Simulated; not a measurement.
`FC1([SiH3])O[SiH2]1` + H₂ → `FC1O[SiH2]1` + SiH₄  (hydrogenolysis of a C–Si bond)

Program: an electronic-structure code. Geometries: PBE0-D4/def2-TZVP. ΔE: electronic, gas phase. CCSD(T)/CBS adds triple-zeta CCSD(T) − MP2 to the extrapolated MP2 energy (def2 sets, frozen cores). This one scheme is used for every species. DFT in def2-TZVPP.

```
         level  ΔE (kJ/mol)
     r2SCAN-D4        -29.0
MP2/def2-TZVPP        -31.4
 HF/def2-QZVPP        -64.1
  HF/CBS(def2)        -64.1
```

What does CCSD(T)/CBS give? (Best estimate.)

The calculation gave: -30.9 kJ/mol. The listed levels differ from it by 1.9, -0.5, -33.2, -33.2 kJ/mol.

Largest T1 diagnostic among the species: 0.015.

In def2-TZVPP, CCSD(T) changes the Hartree–Fock value by +28.1 kJ/mol (the triples alone add +6.2 kJ/mol) and MP2 changes it by +32.9 kJ/mol. The D4 term adds +11.9 kJ/mol with B3LYP and +6.5 kJ/mol with PBE0; it sums over pairs of atoms, weighted by their polarisabilities, and B3LYP, whose exchange is more repulsive, gets the larger term. From PBE to PBE0 (25 % exact exchange), in def2-TZVPP and without D4, ΔE moves by −6.6 kJ/mol.

B3LYP here is the variant with VWN-RPA as its local correlation; programs differ in this.

CCSD(T)/CBS has its own doubt, a few kJ/mol and more with outer-core shells, so smaller differences from it don't rank the levels.

Wall-clock times of runs on species here (2 to 10 atoms): PBE0-D4/def2-TZVPP single point (4 runs), 0.05 to 4 s each; MP2/def2-QZVPP single point (2 runs), 13 to 33 s each. They ran on 2 to 4 threads of Arm Neoverse V1 (where recorded). Some hosts were shared, so the times are rough. The program was a development build.
